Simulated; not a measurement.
Values are calculated unless marked as measured or tabulated.
Neutral lawrencium, configuration [Rn] 5f14 7s2 7p1. Code: a radial shooting solver on a logarithmic mesh with Libxc functionals. Model: Dirac Kohn-Sham, PBEsol, spin-unpolarised, spherical densities, finite nucleus; open shells fill j = l - 1/2 first; Fermi nuclear charge, rms radius 5.95 fm (estimated from 0.836 A^(1/3) + 0.57 fm).

Radial electron density D(r) = 4 pi r^2 rho(r):

| r (bohr) | D(r) (e/bohr) |
|---|---|
| 0.002518 | 109.2 |
| 0.002955 | 123.5 |
| 0.003496 | 138.0 |
| 0.004102 | 150.8 |
| 0.004853 | 161.8 |
| 0.005695 | 169.1 |
| 0.006736 | 172.4 |
| 0.007905 | 171.2 |
| 0.009352 | 165.8 |
| 0.01097 | 158.4 |
| 0.01298 | 151.2 |
| 0.01523 | 148.0 |
| 0.01788 | 151.5 |
| 0.02115 | 163.2 |
| 0.02482 | 179.7 |
| 0.02936 | 196.5 |
| 0.03445 | 204.7 |
| 0.04075 | 200.0 |
| 0.04782 | 185.5 |
| 0.05657 | 170.6 |
| 0.06639 | 169.0 |
| 0.07853 | 183.7 |
| 0.09216 | 200.9 |
| 0.109 | 201.3 |
| 0.1279 | 177.9 |
| 0.1513 | 146.5 |
| 0.1776 | 135.3 |
| 0.2101 | 146.8 |
| 0.2465 | 154.8 |
| 0.2916 | 135.6 |
| 0.3422 | 98.46 |
| 0.4049 | 67.22 |
| 0.4751 | 57.33 |
| 0.5575 | 57.09 |
| 0.6595 | 53.06 |
| 0.774 | 43.45 |
| 0.9156 | 32.38 |
| 1.074 | 23.79 |
| 1.271 | 16.58 |
| 1.492 | 10.90 |
| 1.764 | 6.339 |
| 2.07 | 3.576 |
| 2.449 | 2.079 |
| 2.874 | 1.439 |
| 3.4 | 1.074 |
| 3.99 | 0.7802 |
| 4.72 | 0.4875 |
| 5.539 | 0.2649 |
| 6.552 | 0.1174 |
| 7.689 | 0.04634 |
| 9.096 | 0.01472 |
| 10.67 | 0.004051 |
| 12.63 | 0.0008062 |
| 14.82 | 0.0001290 |

D(r) has 5 maxima, at r = 0.00696, 0.0356, 0.101, 0.243, 0.544 bohr, and minima at 0.0154, 0.0623, 0.175, 0.502 bohr, inside which lie 2.16, 10.72, 30.23, 64.18 electrons.

Cost: the run behind this took 0.26 s on one thread (processor not recorded).
